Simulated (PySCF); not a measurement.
Here is a job for PySCF on GeCl⁺, stretched far beyond its equilibrium bond length. The active space holds only the π orbitals (Cl 3p and Ge 4p), so the breaking σ bond keeps its closed-shell pair from RHF. The results describe this restricted singlet state, not a proper dissociation into Ge⁺ and Cl.
```python
from pyscf import gto, scf, mcscf, mrpt
import numpy

mol = gto.Mole()
mol.atom = '''
    Cl   -0.000000   -0.000000   -1.317027
    Ge    0.000000    0.000000    3.523047
'''
mol.basis = 'cc-pvdz'
mol.charge = 1
mol.spin = 0
mol.verbose = 4
mol.build()

mf = scf.RHF(mol)
mf.kernel()
mc = mcscf.CASCI(mf, 4, 4)
mc.fix_spin_(ss=0.0)
mc.kernel()
occ = numpy.linalg.eigvalsh(mc.fcisolver.make_rdm1(mc.ci, mc.ncas, mc.nelecas))[::-1]
ss = mc.fcisolver.spin_square(mc.ci, mc.ncas, mc.nelecas)[0]
print('natural occupations', occ.round(4), ' <S^2>', round(ss, 4))
e2 = mrpt.NEVPT(mc).kernel()
print('E(NEVPT2) = %.10f' % (mc.e_tot + e2))
```

Problem. What is the computed nuclear repulsion energy (PySCF with CASCI(4,4)+NEVPT2/cc-pVDZ)?

Solution. 59.4769 Eh

Problem. Predict the NEVPT2 correction from CASCI(4,4)+NEVPT2/cc-pVDZ.

Solution. -0.1951 Eh

Problem. Give the SCF-reference HOMO energy at the level CASCI(4,4)+NEVPT2/cc-pVDZ.

Solution. -12.48 eV

Problem. What is the computed number of basis functions (CASCI(4,4)+NEVPT2/cc-pVDZ)?

Solution. 45

Problem. What SCF-reference Mulliken (on the basis functions themselves) charges in atom order does CASCI(4,4)+NEVPT2/cc-pVDZ give?

Solution. Cl1 -0.39, Ge2 1.39

Problem. What natural occupations of the active orbitals does CASCI(4,4)+NEVPT2/cc-pVDZ give?

Solution. 1.50, 1.50, 0.50, 0.50
